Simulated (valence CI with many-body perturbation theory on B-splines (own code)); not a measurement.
Results of a calculation; reference values are marked as such.
**Lr XC: what the settings do**

Method: relativistic CI+MBPT: four valence electrons over a frozen Dirac-Fock core [Ne], radial functions for each j: 6 s, 6 p, 5 d, 3 f, 1 g, with the one-electron correlation potential Σ1, the two-electron term Σ2, the three-electron term Σ3, Breit, model QED; selected CI, second order for the rest, scaled by the run's own slope (own B-spline code, finite nucleus).

No measured spectrum was set against this ion. As an estimate, large intervals hold to a few tenths of a per cent, small ones and those within an open d or f shell to about a per cent.

The reference run has the lowest level (3s^2 3p1/2^2) J=0 and an ionisation energy of 15349.3 eV. Its largest variational space holds 9999 state functions.

Levels are named by their leading jj configuration (3d3/2^4 stands for four electrons in 3d with j = 3/2), which in mixed levels can hold well under half, so a name can repeat and another be missing.

Reference levels: (3s^2 3p1/2 3p3/2) J=1 1865.9, (3s^2 3p1/2 3p3/2) J=2 1878.3, (3s 3p1/2^2 3p3/2) J=2 2163.5, (3s 3p1/2^2 3p3/2) J=1 2195.5, (3s^2 3p1/2 3d3/2) J=2 2201.1, (3s^2 3p1/2 3d3/2) J=1 2283.9, (3s 3p1/2^2 3d3/2) J=1 2506.6, (3s 3p1/2^2 3d3/2) J=2 2518.8, (3s^2 3p1/2 3d5/2) J=2 2604.4, (3s^2 3p1/2 3d5/2) J=3 2608.5, (3s 3p1/2^2 3d5/2) J=3 2903.0, (3s 3p1/2^2 3d5/2) J=2 2925.9 eV.

Problem. Rank these changes by the mean size of the shift of these levels, smallest first.
A. screening of Σ1 on → off
B. shift of the energy in Σ1 (hartree) 0 → 48.05
C. scale of Σ2 1 → -1

Solution. A (35 cm⁻¹), B (130 cm⁻¹), C (4600 cm⁻¹).

Timing: 4 timed runs behind this took 6.3 to 7.1 s of wall time each, on one thread of AMD EPYC 9R45 (Zen 5). The hosts were shared with other jobs.
